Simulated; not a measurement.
A geometry optimisation was started from the structure below. Ge2H10Si2 (intended: SMILES [GeH3][SiH2][SiH2][GeH3]), torsions set: Ge1-Si2-Si3-Ge4 = 0 deg, H5-Ge1-Si2-Si3 = -60 deg, Si2-Si3-Ge4-H12 = 180 deg.

```xyz
14

Ge     0.6941    -1.7976    -0.7965
Si    -0.1173     0.1841    -1.6688
Si    -0.6219     1.5639     0.0105
Ge    -0.1507     0.5128     2.0154
H      1.9645    -1.5110     0.0439
H     -0.3920    -2.4414     0.1025
H      1.0414    -2.7628    -1.9583
H     -1.3234    -0.0836    -2.4659
H      0.9121     0.8030    -2.5166
H     -2.0533     1.8953    -0.0433
H      0.1780     2.7922    -0.1038
H     -0.4992     1.4665     3.1864
H     -0.9907    -0.7848     2.1290
H      1.3585     0.1634     2.0655
```
Charge 0, spin multiplicity 1.

**Question.** What does the optimisation end at, by PBE0/def2-TZVP, restricted?

**Answer.** After 9 energy evaluations the energy has fallen by 0.242 eV and the intended bonds are there. The end point (C2v): first-order saddle, 50i cm⁻¹. The set torsions now read 0, -60, -180°. The lowest imaginary mode moves mainly H10, H9, H8, H11, H5. The symmetry of the start probably held the run here.
Pushed off the saddle, the structure relaxes by a further 0.050 eV and now the bonds are those of the previous point (now against before: another conformation, Ge–Si–Si–Ge torsions 62° against 0°). The end point (C2): minimum. The set torsions now read -62, -59, -179°.

Final geometry:
```xyz
14

Ge     1.1935    -1.7968    -1.2018
Si    -0.3967    -0.0572    -1.5544
Si    -0.2483     1.5827     0.1076
Ge    -0.7208     0.6793     2.2616
H      2.6215    -1.2251    -1.1967
H      0.9457    -2.4854     0.1510
H      1.0989    -2.8581    -2.3112
H     -1.7663    -0.6440    -1.5438
H     -0.1652     0.5485    -2.8961
H     -1.2047     2.6895    -0.1763
H      1.1282     2.1530     0.1132
H     -0.6401     1.7711     3.3421
H     -2.1332     0.0709     2.2901
H      0.2875    -0.4275     2.6139
```

Another start of this set ends 0.008 eV lower at this level (same bonds; that end against this one: another conformation, Ge–Si–Si–Ge torsions 180° against 62°; C2h). Bonds are judged by distance (1.2 times the sum of covalent radii, 1.32 for bridging hydrogen, 1.5 where pieces are held stiffly; atoms across a flat four-ring of two O, N, S or halogen bridges, and doubly bridged s-block atoms, are not joined).
